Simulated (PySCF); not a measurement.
Species: C₄H₅N₂O (charge +1).
Z-matrix (Å and degrees, GFN2-xTB geometry), rows numbered from 1:
```
O 
C   1  1.1775
N   2  1.4419  1  121.27
C   3  1.3721  2  127.12  1   179.93
C   4  1.3588  3  107.10  2  -180.00
N   5  1.3674  4  106.91  3    -0.02
C   6  1.3209  5  109.22  4     0.03
H   2  1.0970  1  127.55  3  -180.00
H   4  1.0720  3  122.74  2    -0.01
H   5  1.0725  4  130.12  3   179.97
H   6  1.0143  5  125.15  4  -179.96
H   7  1.0760  3  124.27  2     0.02
```

The closed-shell ground state was solved at several levels (PySCF, density fitting, gas phase, non-relativistic).

```
         level  basis functions  total energy (Eh)  HOMO (eV)  LUMO (eV)  gap (eV)
PBE0/def2-SVPD              183          -339.2970     -13.14      -7.02      6.12
 PBE0/pcSseg-1              144          -339.4860     -13.16      -6.94      6.22
```

(1) Estimate the row for wB97X-D/def2-SVPD, a basis of 183 functions; the other rows only guide the guess.

(2) Over all these levels, which gives the widest orbital gap and which the narrowest?

## Answers

(1) Total energy -339.5610 Eh, HOMO -14.95 eV, LUMO -5.16 eV, gap 9.79 eV.

(2) wB97X-D/def2-SVPD (range-separated hybrid) has the widest, 9.79 eV, and PBE0/def2-SVPD (global hybrid, 25 % exact exchange) the narrowest, 6.12 eV. The two share the basis. From the narrowest to the widest the HOMO moves by -1.81 eV and the LUMO by +1.86 eV.

One conformer stands for the species.

The pairwise dispersion term of wB97X-D wasn't added to the energies; at a given geometry it leaves orbitals and properties as they are.

Wall-clock times with 12 atoms in the input: PBE0/pcSseg-1 NMR shielding, 13 s on one thread (processor not recorded); TDDFT PBE0/def2-SVPD, 20 s on one thread (processor not recorded); TDDFT wB97X-D/def2-SVPD, 78 s on one thread of AMD EPYC. The times give a sense of scale, and aren't a controlled comparison. Some hosts were shared with other jobs, which can slow a run.
